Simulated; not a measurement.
Reactions of `OC([SiH3])O[SiH3]`.

Calculated with an electronic-structure code (gas phase, PBE0-D4/def2-TZVP geometries, no zero-point term in ΔE). CBS: MP2 limit from def2 TZ/QZ plus the TZ coupled-cluster correction, frozen cores. This one scheme is used for every species. DFT in def2-TZVPP. B3LYP here is the variant with VWN-RPA as its local correlation; programs differ in this. For Ge outer-core shells are correlated without core-valence functions, which leaves a few kJ/mol of doubt a bond. Scalar relativity is left out up to krypton. One conformer a species, not always the lowest.

| reaction | CCSD(T)/CBS(def2) (kJ/mol) |
| --- | --- |
| `OC([SiH3])O[SiH3]` + `[OH][Al]([F])[F]` → `[F][Al]([F])[O][SiH3]` + `OC(O)[SiH3]` | -23 |
| `OC([SiH3])O[SiH3]` + H–F → `OC(F)[SiH3]` + silanol | 3 |
| `OC([SiH3])O[SiH3]` + `[NH2][AlH2]` → `[AlH2][NH][SiH3]` + `OCO[SiH3]` | ? |
| `OC([SiH3])O[SiH3]` + NH₃ → `NC(O)O[SiH3]` + SiH₄ | -1 |
| `OC([SiH3])O[SiH3]` + `O[SiH](O)[SiH3]` → `O[SiH]([SiH3])O[SiH3]` + `OCO[SiH3]` | -122 |
| `OC([SiH3])O[SiH3]` + `[SH][GeH3]` → `[SiH3][S][GeH3]` + `OC(O)[SiH3]` | ? |

(1) Fill in the missing values. (An estimate is asked.)

Largest T1 diagnostic: 0.013, for `O[SiH]([SiH3])O[SiH3]`.

Results:

(1) The program gave: `OC([SiH3])O[SiH3]` + `[NH2][AlH2]` → `[AlH2][NH][SiH3]` + `OCO[SiH3]`: -72.8 kJ/mol; `OC([SiH3])O[SiH3]` + `[SH][GeH3]` → `[SiH3][S][GeH3]` + `OC(O)[SiH3]`: +19.8 kJ/mol.

Wall times of runs on species here (2 to 13 atoms): PBE0-D4/def2-TZVPP single point (17 runs), 0.15 to 10 s each on 2 to 4 threads; PBE0-D4/def2-TZVP vibrational analysis (15 runs), 1.2 s to 2.6 min each on 2 threads, plus one NVIDIA H100 GPU for 2 of the runs. They ran on various AMD EPYC and Arm Neoverse processors (where recorded). Some hosts and some GPUs were shared, and the program was a development build.
